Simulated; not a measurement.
Consider the formal exchange of groups at the Se–B bond: `NB(O)[SeH]` + `F[SiH]1CO1` → `F[Si]1([SeH])CO1` + `NBO`.

Calculated with an electronic-structure code (gas phase, PBE0-D4/def2-TZVP geometries, no zero-point term in ΔE). CBS: MP2 limit from def2 TZ/QZ plus the TZ coupled-cluster correction, frozen cores. This one scheme is used for every species. DFT in def2-TZVPP. B3LYP here is the variant with VWN-RPA as its local correlation; programs differ in this. For Se outer-core shells are correlated without core-valence functions, which leaves a few kJ/mol of doubt a bond. Scalar relativity is left out up to krypton. One conformer a species, not always the lowest.

```json
{"level": "PBE0-D4", "ΔE (kJ/mol)": "-27.1"}
{"level": "B3LYP", "ΔE (kJ/mol)": "-26.5"}
```

(1) What does CCSD(T)/CBS give? (Best estimate.)

Largest T1 diagnostic among the species: 0.013.

Results:

(1) Computed: -25.2 kJ/mol. The listed levels differ from it by -1.9, -1.3 kJ/mol.

CCSD(T)/CBS has its own doubt, a few kJ/mol and more with outer-core shells, so smaller differences from it don't rank the levels.

Wall-clock times of runs on species here: PBE0-D4/def2-TZVP vibrational analysis (3 runs), 62 to 81 s each. They ran on 2 threads of Arm Neoverse V2 or Intel Xeon Platinum 8581C (where recorded). Some shared hosts; development build.
